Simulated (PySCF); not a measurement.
C$_{2}$H$_{6}$AlCl (SMILES [CH3][Al]([CH3])[Cl]), singlet, at a GFN2-xTB geometry (such geometries of metal compounds can be far from the true shape).

Input for PySCF:
```python
from pyscf import gto, scf, tdscf

mol = gto.Mole()
mol.atom = '''
    Al    0.194547   -0.223448    0.204521
    C     2.047507   -0.632588   -0.406345
    H     2.560219   -1.364193    0.220964
    H     2.671018    0.267573   -0.425376
    H     2.053420   -1.021674   -1.430175
    C    -0.674599   -0.935925    1.851037
    H    -1.581239   -1.502076    1.611980
    H    -0.994730   -0.126506    2.515820
    H    -0.027820   -1.594739    2.433575
    Cl   -0.908672    1.038678   -0.956101
'''
mol.basis = '6-31g'
mol.charge = 0
mol.spin = 0
mol.verbose = 3
mol.build()

mf = scf.RHF(mol)
mf.kernel()
td = mf.TDA()
td.nstates = 5
td.kernel()
td.analyze()
```

Task: What does this run give for the dipole moment, HOMO energy, HOMO-LUMO gap, lowest excitation energy found, number of basis functions, excitation energies found?

Result: 
```yaml
dipole_moment: 2.80 D
HOMO energy: -10.86 eV
HOMO-LUMO gap: 12.71 eV
lowest_excitation_energy_found: 6.69 eV
number_of_basis_functions: 56
excitation_energies_found: 6.69, 8.29, 8.42, 9.09, 9.21 eV
```
